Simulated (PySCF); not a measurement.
Molecule: `CC(C)(F)[SiH3]`, C3H9FSi.

Geometry (Å), atoms numbered from 1 in this order:
```xyz
14

C    -0.775   -1.149   -0.034
C     0.044    0.102   -0.280
C    -0.509    1.306    0.457
F    -0.027    0.384   -1.656
Si    1.911   -0.167    0.068
H    -1.826   -0.971   -0.316
H    -0.399   -1.993   -0.632
H    -0.747   -1.437    1.028
H    -1.562    1.469    0.173
H     0.056    2.216    0.208
H    -0.464    1.156    1.546
H     2.125   -0.482    1.515
H     2.409   -1.306   -0.759
H     2.663    1.075   -0.279
```

Spin–spin couplings on one PBE0-D3(BJ)/def2-SVP geometry, PySCF 2.14.0 with density-fitted response routines, gas phase, non-relativistic, equivalent pairs averaged (spin–dipole term only in couplings to heteroatoms); isotopes 29Si, 1H, 13C, 19F; basis pcJ-1.

**Question.** How do the couplings (Hz) change with the functional? Times are CPU seconds on 1 thread of an Arm Neoverse V1, shared host.

**Answer.** 
```
functional  functions  1J(Si5,H12)  1J(C1,H6)  1J(C2,Si5)  1J(C2,F4)  1J(C1,C2)  2J(F4,Si5)  2J(C1,F4)  core-s
        HF        229       -247.6      160.7      -123.7     -111.1       67.3       -42.0       29.3      33
       LDA        229       -169.2      102.0       -42.6     -231.0       22.3       -28.6       12.8      21
       PBE        229       -187.5      122.2       -54.5     -239.5       31.3       -32.4       17.4      30
       KT2        229       -214.9      128.3       -49.2     -231.7       22.2       -27.2       11.3      33
      PBE0        229       -196.0      126.1       -66.1     -211.2       36.6       -35.6       21.4      38
     B97-2        229       -207.1      120.4       -74.4     -205.5       35.5       -33.3       19.4      37
 BHandHLYP        229       -222.9      143.7       -83.1     -180.2       46.9       -40.8       25.9      42
 CAM-B3LYP        229       -206.2      131.2       -69.4     -200.8       38.1       -37.1       21.7      55
```
